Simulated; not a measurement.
The numbers below are computed, except where a source is named.
Orbital eigenvalues (eV) of the berkelium ion Bk3+, [Rn] 5f8, at several levels of relativity; Dirac values are averaged over j with weights 2j + 1. Spin-unpolarised spherical Kohn-Sham, PBE, point nucleus unless stated (finite: rms radius 5.8153 fm), a radial shooting solver on a logarithmic mesh with Libxc functionals. A level marked "c x" has the speed of light scaled by that factor and shares open shells by 2j + 1; other Dirac levels either fill j = l - 1/2 first or share by 2j + 1.

| shell | non-rel. | scalar-rel. | Dirac, 2j+1 shares | Dirac, c x 5 | change of magnitude, last against first (%) |
|---|---|---|---|---|---|
| 4s | -1331.5 | -1731.8 | -1723.6 | -1342.8 | +0.85 |
| 4p | -1190.9 | -1310.6 | -1335.4 | -1195.5 | +0.38 |
| 4d | -928.01 | -921.03 | -917.09 | -927.77 | -0.03 |
| 4f | -561.61 | -519.65 | -516.72 | -559.97 | -0.29 |
| 5s | -311.06 | -415.27 | -413.09 | -313.95 | +0.93 |
| 5p | -254.68 | -281.83 | -288.25 | -255.71 | +0.40 |
| 5d | -155.07 | -150.69 | -149.91 | -154.90 | -0.11 |
| 6s | -63.304 | -82.446 | -82.003 | -63.790 | +0.77 |
| 6p | -47.353 | -50.554 | -51.740 | -47.464 | +0.23 |
| 5f | -39.223 | -31.801 | -31.511 | -38.912 | -0.80 |
| 6d (empty) | -24.375 | -23.245 | -23.199 | -24.322 | -0.22 |
| 7s (empty) | -20.216 | -23.605 | -23.569 | -20.306 | +0.45 |

Run times: 4 timed runs behind this took 0.16 to 0.26 s of wall time each, on one thread (processor not recorded).
